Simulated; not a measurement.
Start from `[SiH3][SiH2]S[SiH3]` and change one element to get `[SiH3]O[SiH2][SiH3]`.

PBE0-D4/def2-TZVP geometries, multiplicity 1. Each molecule was computed in one conformer, which needn't be the lowest.

| property | `[SiH3][SiH2]S[SiH3]` |
| --- | --- |
| zero-point energy (PBE0-D4/def2-TZVP) / kJ/mol | 181.5 |
| LUMO energy (B3LYP/def2-TZVPP) / eV | -0.68 |
| HOMO–LUMO gap (B3LYP/def2-TZVPP) / eV | 6.37 |
| HOMO–LUMO gap (PBE0/def2-TZVPP) / eV | 6.75 |
| HOMO energy (ωB97M-V/def2-TZVPP) / eV | -9.35 |
| HOMO energy (B3LYP/def2-TZVPP) / eV | -7.06 |

Task: What does the change do to each property? (Best estimate.)

Result: Computed: 
| property | `[SiH3]O[SiH2][SiH3]` | shift |
| --- | --- | --- |
| zero-point energy (PBE0-D4/def2-TZVP) / kJ/mol | 188.1 | 6.6 |
| LUMO energy (B3LYP/def2-TZVPP) / eV | -0.78 | -0.10 |
| HOMO–LUMO gap (B3LYP/def2-TZVPP) / eV | 7.02 | 0.65 |
| HOMO–LUMO gap (PBE0/def2-TZVPP) / eV | 7.38 | 0.63 |
| HOMO energy (ωB97M-V/def2-TZVPP) / eV | -10.07 | -0.72 |
| HOMO energy (B3LYP/def2-TZVPP) / eV | -7.80 | -0.74 |

With PBE0 the HOMO falls by 0.71 eV and the LUMO falls by 0.09 eV, so the gap widens by about 0.62 eV. PBE moves the HOMO by -0.65 eV and ωB97M-V by -0.72 eV.

Positive LUMOs are unbound, so they and the gaps depend on the basis.

B3LYP here is the variant with VWN-RPA as its local correlation; programs differ in this.

Wall-clock times of runs on species here (12 atoms): PBE0-D4/def2-TZVPP single point (2 runs), 2.7 to 4.4 s each; B97M-V/def2-TZVPP single point (2 runs), 5.5 to 11 s each; PBE0-D4/def2-TZVP relaxation (2 runs), 69 s to 3.1 min each; PBE0-D4/def2-TZVP vibrational analysis (2 runs), 2.3 to 3 min each. They ran on 4 threads of Arm Neoverse V1 (where recorded). Some hosts were shared with other jobs. The program was a development build.
